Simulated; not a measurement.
A nudged elastic band was laid between two geometries of C2H6BF2N (12 atoms, charge 0, multiplicity 1).

All numbers below come from RKS B3LYP-D4/def2-SVP.

| Property | Result |
| --- | --- |
| movable images | 7 |
| climbing image | yes |
| spring | 5.0 eV/Å² |
| optimiser | quadratic models (default) |
| start path | through a guess of the saddle point |
| force threshold | 0.05 eV/Å |
| iteration limit | 60 |
| end points | relaxed |

Initial state:

```xyz
12
Properties=species:S:1:pos:R:3
B 0.092 0.923 1.251
N 0.010 0.094 0.127
C -0.018 0.618 -1.225
C -0.055 -1.352 0.232
H -0.032 -1.658 1.285
F 0.116 0.420 2.488
F 0.150 2.253 1.132
H -0.946 0.324 -1.749
H 0.037 1.714 -1.209
H 0.833 0.236 -1.820
H 0.797 -1.829 -0.288
H -0.983 -1.744 -0.225
```

Final state:

```xyz
12
Properties=species:S:1:pos:R:3
B 0.298 0.408 1.415
N -0.081 -0.240 -0.083
C 0.043 0.674 -1.208
C -0.449 -1.447 -0.214
H 0.124 -0.511 2.207
F 1.608 0.818 1.263
F -0.578 1.468 1.536
H -0.217 0.192 -2.162
H -0.611 1.536 -1.014
H 1.078 1.044 -1.227
H -0.518 -2.071 0.683
H -0.697 -1.870 -1.197
```

Which bonds break or form, and what moves?

Bonds broken: C4–H5. Bonds formed: B1–H5.

What energy profile does the band end with?

It converged. The highest image is number 4 of 0 to 8, 3.22 eV above the first end and 1.69 eV above the last; the last end lies 1.52 eV above the first. Neighbouring images differ by up to 2.1 eV, so the band resolves the path poorly. A vibrational analysis at the climbing image gives one clearly imaginary mode, 678i cm⁻¹: a first-order saddle point. The orbitals stay closed-shell, which can raise the energy where a bond breaks towards radicals; this wasn't checked here.

```tsv
image	path coordinate (Å)	energy (eV)	C4–H5 (Å)	B1–H5 (Å)
0	0.00	0.00	1.10	2.58
1	0.83	0.06	1.10	2.60
2	1.66	0.42	1.10	2.45
3	2.50	1.10	1.13	2.07
4	3.33	3.22	1.75	1.33
5	4.20	2.28	2.34	1.22
6	5.07	1.68	2.63	1.22
7	5.95	1.57	2.65	1.22
8	6.82	1.52	2.66	1.22
```

What is the geometry of the highest image?


```xyz
12
Properties=species:S:1:pos:R:3:forces:R:3
B 0.122 0.342 1.280 0.00 0.00 0.03
N 0.571 -0.081 -0.236 0.01 0.02 0.00
C 0.047 0.686 -1.358 -0.01 0.00 0.00
C 0.000 -1.228 0.092 0.00 -0.01 -0.01
H -0.715 -0.644 1.580 0.01 0.01 0.00
F 1.164 0.332 2.153 -0.02 0.00 -0.01
F -0.628 1.481 1.190 0.01 -0.01 0.00
H -0.904 0.274 -1.746 0.00 0.00 0.00
H -0.122 1.724 -1.044 0.00 0.00 0.00
H 0.784 0.686 -2.176 0.00 0.00 0.00
H 0.541 -1.933 0.733 0.00 0.00 0.00
H -0.861 -1.640 -0.466 0.00 0.00 0.00
```

Run time: 4.3 min on 2 threads of Intel(R) Xeon(R) 6975P-C (Granite Rapids), with other jobs on the host, peak memory 0.28 GiB.
